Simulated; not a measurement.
Ba4+, 52 electrons, occupied as [Kr] 4d10 5s1.5 5p4 6s0.5 (fractional occupations, a model configuration).

Calculated with a radial shooting solver on a logarithmic mesh with Libxc functionals: scalar-relativistic Kohn-Sham, PBEsol, spin-polarised, spherical densities, finite nucleus; open shells are filled with parallel spins first (spin-orbit coupling, left out, can overturn this in heavy ions); Fermi nuclear charge, rms radius 4.8378 fm.

Energy parts (eV):
total: -221164.06
kinetic: 233446.23
electron-nucleus: -533012.76
Hartree: 83651.70
exchange-correlation: -5249.24

Orbitals (lengths in bohr, moments of r in powers of bohr; r(max) is where P^2 peaks):
| orbital | occ. | eigenvalue (eV) | <r^4> | r(max) | <1/r> |
|---|---|---|---|---|---|
| 1s up | 1 | -37283.50 | 2.077e-06 | 0.01643 | 60.67 |
| 1s down | 1 | -37283.30 | 2.077e-06 | 0.01643 | 60.67 |
| 2s up | 1 | -5930.493 | 0.0003471 | 0.09291 | 13.95 |
| 2s down | 1 | -5930.386 | 0.0003471 | 0.09291 | 13.95 |
| 2p up | 3 | -5323.711 | 0.0002526 | 0.07464 | 13.27 |
| 2p down | 3 | -5323.561 | 0.0002526 | 0.07464 | 13.27 |
| 3s up | 1 | -1286.142 | 0.01441 | 0.2665 | 5.041 |
| 3s down | 1 | -1285.975 | 0.01440 | 0.2665 | 5.041 |
| 3p up | 3 | -1091.580 | 0.01506 | 0.2607 | 4.783 |
| 3p down | 3 | -1091.397 | 0.01506 | 0.2607 | 4.783 |
| 3d up | 5 | -808.6941 | 0.01273 | 0.2151 | 4.534 |
| 3d down | 5 | -808.5207 | 0.01273 | 0.2151 | 4.535 |
| 4s up | 1 | -286.8588 | 0.3820 | 0.6247 | 2.086 |
| 4s down | 1 | -286.5032 | 0.3806 | 0.6248 | 2.086 |
| 4p up | 3 | -224.0054 | 0.5067 | 0.6532 | 1.922 |
| 4p down | 3 | -223.6203 | 0.5026 | 0.6534 | 1.923 |
| 4d up | 5 | -132.6847 | 0.8904 | 0.6944 | 1.660 |
| 4d down | 5 | -132.1401 | 0.8691 | 0.6943 | 1.665 |
| 5s up | 1 | -73.8575 | 10.55 | 1.441 | 0.8460 |
| 5s down | 0.5 | -71.2623 | 10.56 | 1.433 | 0.8507 |
| 5p up | 3 | -57.3067 | 17.10 | 1.602 | 0.7452 |
| 5p down | 1 | -54.6438 | 17.53 | 1.598 | 0.7445 |
| 6s up | 0.5 | -29.2569 | 179.3 | 3.083 | 0.4081 |
| 6s down | 0 | -27.8041 | 184.4 | 3.114 | 0.4037 |

The highest occupied level is 6s up at -29.257 eV. Spin moment in Bohr magnetons: 3. The density falls to 0.001 e/bohr^3 at r = 3.86 bohr. The spin density at the nucleus is 92.61 e/bohr^3 (1s -0.29, 2s 0.26, 3s 0.06, 4s 0.22, 5s 72.65, 6s 19.71). Summed over all electrons, <r^2> = 37.17 bohr^2, which gives a Langevin (diamagnetic) susceptibility term of -29.4 x 10^-6 cm^3/mol.

Run on one thread of a shared host, so times are rough (Arm Neoverse V2): 0.2 s of CPU time, 0.2 s wall, 14 iterations on 2228 mesh points.
